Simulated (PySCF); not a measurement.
The aim was a calculation of C$_{2}$H$_{6}$N (SMILES C[N]C), doublet, geometry from GFN2-xTB with HF/def2-SV(P) (PySCF).

PySCF was given this input:
```python
from pyscf import gto, scf

mol = gto.Mole()
mol.atom = '''
C 
N  1 1.402384
C  2 1.402384 1 118.161112
H  1 1.100637 2 114.952113 3 1.876211
H  1 1.097193 4 109.425622 2 -122.657185
H  1 1.097879 5 105.352397 4 117.279905
H  3 1.100637 2 114.952113 1 -1.876212
H  3 1.097193 7 109.425621 2 122.657185
H  3 105.352397 8 1.097879 7 -117.279904
'''
mol.basis = 'def2-sv(p)'
mol.charge = 0
mol.spin = 1
mol.verbose = 4
mol.build()

mf = scf.UHF(mol)
mf.kernel()
```

It wrote (shortened):

```
PySCF version 2.14.0

[INPUT] verbose = 4
[INPUT] num. atoms = 9
[INPUT] num. electrons = 25
[INPUT] charge = 0
[INPUT] spin (= nelec alpha-beta = 2S) = 1
[INPUT] symmetry False subgroup None
[INPUT] Mole.unit = angstrom
[INPUT] Symbol           X                Y                Z      unit          X                Y                Z       unit  Magmom
[INPUT]  1 C      0.000000000000   0.000000000000   0.000000000000 AA    0.000000000000   0.000000000000   0.000000000000 Bohr   0.0
[INPUT]  2 N      1.402384000000   0.000000000000   0.000000000000 AA    2.650121681472   0.000000000000   0.000000000000 Bohr   0.0
[INPUT]  3 C      2.064242627165   0.000000000000   1.236375364160 AA    3.900853219995   0.000000000000   2.336410825423 Bohr   0.0
[INPUT]  4 H     -0.464315423753   0.032671593800   0.997369319757 AA   -0.877428986304   0.061740364335   1.884754859385 Bohr   0.0
[INPUT]  5 H     -0.352297748001   0.852146557560  -0.594613336918 AA   -0.665746258022   1.610323611780  -1.123656356789 Bohr   0.0
[INPUT]  6 H     -0.352917780952  -0.892348134862  -0.533387424615 AA   -0.666917950488  -1.686293582655  -1.007956150810 Bohr   0.0
[INPUT]  7 H      1.404072740547   0.032671611208   2.116437914433 AA    2.653312938601   0.061740397231   3.999488017924 Bohr   0.0
[INPUT]  8 H      2.754735810260   0.852146553030   1.266340268776 AA    5.205696226923   1.610323603219   2.393036288495 Bohr   0.0
[INPUT]  9 H     69.916142212091  80.537051194847   4.241481219436 AA  132.122360466994 152.192969638336   8.015237867220 Bohr   0.0

nuclear repulsion = 70.8510136281781
number of shells = 30
number of NR pGTOs = 96
number of NR cGTOs = 54
basis = def2-sv(p)
ecp = {}

******** <class 'pyscf.scf.uhf.UHF'> ********
method = UHF
initial guess = minao
damping factor = 0
level_shift factor = 0
DIIS = <class 'pyscf.scf.diis.CDIIS'>
diis_start_cycle = 1
diis_space = 8
diis_damp = 0
SCF conv_tol = 1e-09
SCF conv_tol_grad = None
SCF max_cycles = 50
direct_scf = True
direct_scf_tol = 1e-13
number electrons alpha = 13  beta = 12
Set gradient conv threshold to 3.16228e-05
init E= -133.356427221914

cycle= 1 E= -133.317039894694  delta_E= 0.0394  |g|= 0.263  |ddm|= 1.87
cycle= 2 E= -133.360990288091  delta_E= -0.044  |g|= 0.139  |ddm|= 0.341
cycle= 3 E= -133.36964289984  delta_E= -0.00865  |g|= 0.0527  |ddm|= 0.158
cycle= 4 E= -133.371752828794  delta_E= -0.00211  |g|= 0.0192  |ddm|= 0.067
cycle= 5 E= -133.372035506972  delta_E= -0.000283  |g|= 0.00633  |ddm|= 0.0298
cycle= 6 E= -133.372109299778  delta_E= -7.38e-05  |g|= 0.00307  |ddm|= 0.0164
cycle= 7 E= -133.372125183502  delta_E= -1.59e-05  |g|= 0.000745  |ddm|= 0.0087
cycle= 8 E= -133.372126226083  delta_E= -1.04e-06  |g|= 0.000171  |ddm|= 0.00239
cycle= 9 E= -133.372126265721  delta_E= -3.96e-08  |g|= 5.65e-05  |ddm|= 0.000385
cycle= 10 E= -133.372126271701  delta_E= -5.98e-09  |g|= 2.13e-05  |ddm|= 0.000128
cycle= 11 E= -133.372126272801  delta_E= -1.1e-09  |g|= 6.53e-06  |ddm|= 6e-05
cycle= 12 E= -133.372126272902  delta_E= -1.01e-10  |g|= 1.51e-06  |ddm|= 2.03e-05
Extra cycle  E= -133.372126272905  delta_E= -2.56e-12  |g|= 7.59e-07  |ddm|= 2.93e-06
converged SCF energy = -133.372126272905  <S^2> = 0.75  2S+1 = 2
```

Question: Diagnose this run.

Answer: Distance and angle are swapped in row 9. The run ends without an error, but with the wrong result: -133.37213 Eh against -133.50706 Eh for the correct input (84.7 kcal/mol). Signs: nuclear repulsion 70.85 Eh in place of 77.49 Eh; <S^2> 0.75 in place of 0.76. Mend: distance first, then angle.
```diff
 H  3 1.097193 7 109.425621 2 122.657185
-H  3 105.352397 8 1.097879 7 -117.279904
+H  3 1.097879 8 105.352397 7 -117.279904
 '''
```
